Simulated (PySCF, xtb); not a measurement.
Co(Cp)(CO)2 (C₇H₅CoO₂), SMILES [O+]#[C-]->[Co+]<-[C-]#[O+].c1cc[cH-]c1 (of its parts, which are bonded in the computed structure), neutral, multiplicity 1.

GFN2-xTB (xtb) at its own geometry gives an orbital gap of 2.68 eV and a dipole moment of 2.71 D.

Geometry optimised at r2SCAN-D4/def2-SVP. The multiplicity is an assumed one; no other spin state was optimised. The isomer is the one that the SMILES or the coordinates give; other isomers of the formula were not compared.

Question: What does PBE0/def2-SVP in PySCF give? (An estimate is asked for; the answer gives what the named calculation found.)

Answer: gap 5.15 eV (levels -6.02 and -0.87 eV), dipole 2.43 D.
